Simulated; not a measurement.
All-electron atom: Es3+ in [Rn] 5f9 7d1 (not the ground configuration). All-electron calculation, scalar-relativistic Kohn-Sham, PBE, spin-polarised, spherical densities, finite nucleus; open shells are filled with parallel spins first (spin-orbit coupling, left out, can overturn this in heavy ions); Fermi nuclear charge, rms radius 5.85 fm (estimated from 0.836 A^(1/3) + 0.57 fm). Program: a radial shooting solver on a logarithmic mesh with Libxc functionals.

Normalised radial functions P(r) = r R(r), r in bohr:

r	6s down	5f down
0.0008258	0.0790	0.0000
0.0009768	0.0871	0.0000
0.001146	0.0952	0.0000
0.001356	0.1041	0.0000
0.001591	0.1127	0.0000
0.001867	0.1212	0.0000
0.002209	0.1298	0.0000
0.002592	0.1373	0.0000
0.003067	0.1438	0.0000
0.003599	0.1481	0.0000
0.004257	0.1498	0.0000
0.004996	0.1479	0.0000
0.005862	0.1413	0.0000
0.006935	0.1284	0.0001
0.008138	0.1092	0.0001
0.009627	0.0809	0.0002
0.0113	0.0457	0.0003
0.01336	0.0005	0.0006
0.01568	-0.0488	0.0011
0.0184	-0.1013	0.0019
0.02177	-0.1542	0.0034
0.02555	-0.1952	0.0058
0.03022	-0.2188	0.0101
0.03547	-0.2131	0.0167
0.04195	-0.1693	0.0279
0.04923	-0.0891	0.0446
0.05777	0.0221	0.0695
0.06834	0.1522	0.1074
0.0802	0.2577	0.1575
0.09487	0.3083	0.2263
0.1113	0.2666	0.3058
0.1317	0.1187	0.3975
0.1546	-0.0919	0.4802
0.1814	-0.3012	0.5400
0.2146	-0.4218	0.5538
0.2518	-0.3669	0.4972
0.2978	-0.1198	0.3491
0.3495	0.2168	0.1250
0.4135	0.5188	-0.1740
0.4852	0.6071	-0.4788
0.5694	0.4273	-0.7532
0.6735	-0.0006	-0.9585
0.7904	-0.4872	-1.0471
0.935	-0.8970	-1.0285
1.097	-1.0794	-0.9279
1.298	-1.0369	-0.7702
1.523	-0.8377	-0.6011
1.787	-0.5785	-0.4369
2.114	-0.3307	-0.2876
2.481	-0.1635	-0.1768
2.935	-0.0640	-0.0954
3.445	-0.0213	-0.0474
4.075	-0.0051	-0.0193
4.782	-0.0010	-0.0068
5.611	-0.0001	-0.0019
6.638	0.0000	-0.0004
7.79	0.0000	-0.0001
9.215	0.0000	0.0000
10.81	0.0000	0.0000
12.79	0.0000	0.0000
15.01	0.0000	0.0000

6s down: eigenvalue -94.600 eV, 5 radial nodes at r = 0.0134, 0.0561, 0.145, 0.316, 0.673 bohr, <r> = 1.25 bohr, 90 % of the charge inside 1.77 bohr. 5f down: eigenvalue -42.115 eV, 1 radial node at r = 0.376 bohr, <r> = 1.06 bohr, 90 % of the charge inside 1.67 bohr.

The run behind this took 0.31 s of wall time on one thread (processor not recorded).
